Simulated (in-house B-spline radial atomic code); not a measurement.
Spin-orbit splittings of orbital energies (j = l + 1/2 less j = l - 1/2) and ratios of mean radii (lower j over upper j) along the 74-electron series, configuration [Xe] 4f14 5d6. Computed with an all-electron radial atomic-structure program (B-spline basis): Dirac-Hartree-Fock, average of the configuration, finite nuclei.

```csv
ion,Z,splitting of 4p (eV),radius ratio of 4p,splitting of 5d (eV),radius ratio of 5d,splitting of 5p (eV),radius ratio of 5p
Np19+,93,251.84,0.89957,10.856,0.97571,65.886,0.91402
Pu20+,94,267.96,0.89728,11.808,0.97547,71.304,0.91254
Am21+,95,284.98,0.89492,12.813,0.97521,77.068,0.91098
Cm22+,96,?,?,?,?,?,?
Bk23+,97,321.95,0.89003,14.988,0.97464,89.704,0.90765
Cf24+,98,341.98,0.8875,16.162,0.97433,96.611,0.90589
Es25+,99,363.11,0.88491,17.396,0.974,103.94,0.90405
Fm26+,100,385.41,0.88225,18.693,0.97367,111.72,0.90215
Md27+,101,408.94,0.87953,20.054,0.97332,119.96,0.90017
No28+,102,?,?,?,?,?,?
Lr29+,103,459.94,0.87388,22.976,0.97259,137.97,0.89601
Rf30+,104,487.57,0.87094,24.542,0.9722,147.79,0.89382
Db31+,105,?,?,?,?,?,?
Sg32+,106,547.47,0.86483,27.895,0.97141,169.21,0.88922
Bh33+,107,579.92,0.86166,29.685,0.97099,180.88,0.8868
Hs34+,108,614.18,0.8584,31.555,0.97057,193.24,0.88429
Mt35+,109,650.29,0.85505,33.507,0.97014,206.32,0.88172
Ds36+,110,688.41,0.85162,35.543,0.96969,220.17,0.87905
```

Q: Fill in the row of Cm22+.

A: splitting of 4p (eV): 302.97; radius ratio of 4p: 0.8925; splitting of 5d (eV): 13.872; radius ratio of 5d: 0.97493; splitting of 5p (eV): 83.197; radius ratio of 5p: 0.90935.

Q: Fill in the row of No28+.

A: splitting of 4p (eV): 433.76; radius ratio of 4p: 0.87674; splitting of 5d (eV): 21.481; radius ratio of 5d: 0.97296; splitting of 5p (eV): 128.71; radius ratio of 5p: 0.89813.

Q: Fill in the row of Db31+.

A: splitting of 4p (eV): 516.72; radius ratio of 4p: 0.86793; splitting of 5d (eV): 26.181; radius ratio of 5d: 0.97181; splitting of 5p (eV): 158.19; radius ratio of 5p: 0.89156.

Q: With what power of Z does the column «splitting of 5d (eV)» change over this range?

A: A fit of the logarithm of its size against log Z from Z = 93 to 110 has slope 7.04. An unscreened hydrogenic electron would give 4 at low Z; screening and relativity both raise the apparent power.

Time and hardware: 18 timed runs behind this took 0.84 to 3.7 s of wall time each (median 1.2 s), on one thread (processor not recorded).
